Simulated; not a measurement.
The numbers below are computed, except where a source is named.
The nuclear charge of neutral mendelevium is varied continuously with 101 electrons held in [Rn] 5f13 7s2. Code: a radial shooting solver on a logarithmic mesh with Libxc functionals. Model: scalar-relativistic Kohn-Sham, BLYP, spin-polarised, spherical densities, finite nucleus; open shells are filled with parallel spins first (spin-orbit coupling, left out, can overturn this in heavy ions); Fermi nuclear charge, rms radius 5.89 fm (estimated from 0.836 A^(1/3) + 0.57 fm). By the Hellmann-Feynman theorem dE/dZ = E(electron-nucleus)/Z, the electronic potential at the nucleus (averaged over a nucleus of fixed radius). The scalar-relativistic energy here is not variational (the density holds large components alone), so the two differ by a part that grows with Z.

| Z | E (hartree) | E(electron-nucleus)/Z (hartree) | HOMO | e(HOMO) (eV) | <r> HOMO (bohr) |
|---|---|---|---|---|---|
| 100.75 | -35379.2739 | -905.627 | 5f | -2.014 | 1.122 |
| 101 | -35609.8135 | -909.747 | 7s | -3.989 | 3.810 |
| 101.25 | -35841.4231 | -913.878 | 7s | -5.638 | 3.626 |
| 101.5 | -36074.1060 | -918.021 | 7s | -7.406 | 3.471 |
| 101.75 | -36307.8658 | -922.178 | 7s | -9.282 | 3.339 |
| 102 | -36542.7062 | -926.348 | 7s | -11.256 | 3.223 |

The central difference of E at Z = 101 is -924.298 hartree, to compare with the third column; the second derivative is -17.1 hartree.

Time and hardware: 6 timed runs behind this took 0.38 to 0.57 s of wall time each (median 0.47 s), on one thread (processor not recorded).
